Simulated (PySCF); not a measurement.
The aim was a calculation of C₂H₈OSi (SMILES CC[SiH2]O), singlet, at a GFN2-xTB geometry with PBE/6-31G, TDA (PySCF).

The PySCF input:
```python
from pyscf import gto, scf, dft, tdscf

mol = gto.M(
    atom='''
Si    0.765803    0.503653    0.245233
O     1.486686   -0.943796    0.061983
C    -0.949976    0.551565   -0.583740
C    -1.922090   -0.487442   -0.029900
H     1.713579    1.385310   -0.420576
H     0.600238    0.803395    1.672102
H     1.046546   -1.757702    0.291326
H    -0.846948    0.396634   -1.659715
H    -1.387699    1.542474   -0.459851
H    -2.059611   -0.355091    1.041659
H    -2.897132   -0.403768   -0.508357
H    -1.551300   -1.496764   -0.203875
''',
    basis='6-31g',
    charge=0,
    spin=0,
    verbose=3,
)

mf = dft.RKS(mol)
mf.xc = 'pbe'
mf.kernel()
td = mf.TDDFT_TDA()
td.nstates = 5
td.kernel()
td.analyze()
```

What the program printed (banner, timings and long lists left out):

```
converged SCF energy = -445.312497079866
Traceback (most recent call last):
  File "input.py", line 27, in <module>
  File "site-packages/pyscf/scf/hf.py", line 1813, in __getattr__
AttributeError: 'RKS' object has no attribute 'TDDFT_TDA'
```

Diagnose this run.

The class name is misspelt. The run stops with an error: `AttributeError: 'RKS' object has no attribute 'TDDFT_TDA'`. Mend: TDA.
```diff
 mf.kernel()
-td = mf.TDDFT_TDA()
+td = mf.TDA()
 td.nstates = 5
```
The mended run converges to -445.31250 Eh.
